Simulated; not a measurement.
The numbers below are computed, except where a source is named.
Q: Neutral francium, [Rn] 7s1. Level of theory: non-relativistic Kohn-Sham, exchange-only PBE, spin-polarised, spherical densities, point nucleus (a radial shooting solver on a logarithmic mesh with Libxc functionals). Every spin shell is full or empty, so the densities are truly spherical. Functionals are evaluated on that one density, not self-consistently. Rank these orbital-free kinetic functionals by their error against the exact value of the orbitals, and give that value: Thomas-Fermi, von Weizsacker, TF + vW/9, TF + vW/5, LC94, APBEK, revAPBEK, Perdew 92, Thakkar, Pearson, LKT, PG1, DePristo-Kress, Ernzerhof.

A: Exact: 22474.3 hartree. From best to worst, with 100 (|E| - |E exact|)/|E exact| (equal figures are ties): LC94 +0.04, APBEK +0.06, DePristo-Kress -0.18, revAPBEK +0.19, Ernzerhof -0.45, Perdew 92 -0.65, TF + vW/9 -0.65, Thakkar -0.79, Pearson -0.80, TF + vW/5 +2.40, Thomas-Fermi -4.48, PG1 +12.02, LKT +15.43, von Weizsacker -65.59.

Timing: the calculation behind this needed 0.44 s of wall time on one thread (processor not recorded).
